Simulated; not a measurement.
## Pulling the pair apart

The pair of Ag⁺ (SMILES [Ag+], atom 1) and CH3NO (SMILES NC=O, atoms 2–7), both closed shells, in one local arrangement (a lower one may exist), relaxed at PBE0-D4/def2-TZVP:

Ag1  (-0.353, -1.387, -2.578)
N2  (-0.443, 0.672, 0.584)
C3  (0.520, -0.176, 0.283)
O4  (0.594, -0.871, -0.736)
H5  (-1.230, 0.823, -0.028)
H6  (-0.409, 1.193, 1.446)
H7  (1.320, -0.253, 1.029)
(Å)

CH3NO is shifted rigidly along the line between the mean atom positions of the two fragments (negative: closer). Counterpoise interaction energies in kJ/mol. Basis: def2-TZVPPD; cores frozen in the correlated methods. Filled d shells of the heavier atoms are correlated. Core potentials replace the inner electrons of the atoms past krypton.

```csv
shift (Å),PBE-D4,MP2,PBE0-D4
-0.21,-184.8,-154.9,-170.2
-0.11,-198.2,-169.7,-185.0
0.00,-200.9,-173.4,-188.6
0.11,-197.3,-170.3,-185.5
0.26,-186.5,-159.8,-174.9
0.53,-159.4,-134.3,-147.7
1.07,-114.6,-91.9,-101.2
2.13,-73.9,-49.2,-53.1
```

Task: What does CCSD(T) give at these shifts? (To be estimated.)

Result: By the calculation: -147.4, -164.9, -170.4, -168.7, -159.5, -135.1, -92.8, -49.6 kJ/mol. For zero shift, CCSD(T) at an estimated basis limit (MP2 extrapolated from triple and quadruple zeta, plus CCSD(T) − MP2 in triple zeta) gives -184.3 kJ/mol. These are counterpoise interaction energies, counted from the two frozen fragments.

No T1 diagnostic of these runs exceeds 0.017.

For scale, one of the runs: CCSD(T)/def2-TZVPPD, 221 basis functions, launched by `dft run in.yaml --threads 4 --pin off --events-out ev --progress --plain --max-ram 9574MiB`. Hardware: 4 CPU threads of an Arm Neoverse V1, shared host. Wall time 3.2 min; peak host memory 4.2 GiB.
